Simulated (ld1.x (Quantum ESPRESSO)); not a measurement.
# caesium: PAW pseudisation with PBEsol, scalar-relativistic reference atom.

- Element: caesium
- Generator: ld1.x (Quantum ESPRESSO) 7.5
- Type: PAW
- Functional: PBEsol
- Relativity: scalar-relativistic
- Frozen core: [Kr] 4d10
- Valence charge: 9
- Reference configuration: 5s2 5p6 5d0 6s0.5 6p0.5
- Partial waves: 5s (bound): rcut 2.65, rcutus 2.95 bohr; 6s (bound): rcut 2.65, rcutus 2.95 bohr; 5p (bound): rcut 2.75, rcutus 3.15 bohr; 6p (bound): rcut 2.75, rcutus 3.15 bohr; 5d (bound, empty): rcut 3.25, rcutus 4.20 bohr; 5d channel at 3.6 Ry: rcut 3.25, rcutus 4.20 bohr
- Local potential: all-electron potential smoothed inside 2.60 bohr (lloc = -1)
- Core correction: Bessel-smoothed model core, default radius (core density twice the valence density)
- Augmentation charge: BESSEL, radius 2.95 bohr

**Question.** Does the generator finish with these settings?

**Answer.** Yes, a potential is produced and its reference levels are reproduced.

**Question.** Is the overlap operator S = 1 + Σ q|β⟩⟨β| positive definite (Bessel basis up to 400 Ry)?

**Answer.** No: its lowest eigenvalue is -0.127, in the p channel, so the generalised eigenproblem breaks down once the basis is large enough.

**Question.** Tests: 5s2 5p6 5d0 6s1 6p0; 5s2 5p6 5d0 6s0 6p0; 5s2 5p6 5d0 6s0.5 6p0; 5s2 5p6 5d1 6s0 6p0; 5s2 5p5 5d0 6s1 6p0; 5s2 5p6 5d0.5 6s0.5 6p0; 5s1 5p6 5d0 6s1 6p0. Which has the largest error in its energy relative to the reference configuration, and how large is it?

**Answer.** 5s1 5p6 5d0 6s1 6p0, with +55 meV (all-electron minus pseudo) on +31.06 eV.

The ghost test of this file was not conclusive. Its overlap operator is not positive definite in a basis up to 400 Ry (lowest eigenvalue p -0.13), so the file is unfit for use: the generalised eigenproblem breaks down once the basis is large enough, and its test numbers describe a broken file.

Run time: the run behind this took 2.5 s (wall time) on one thread (processor not recorded).
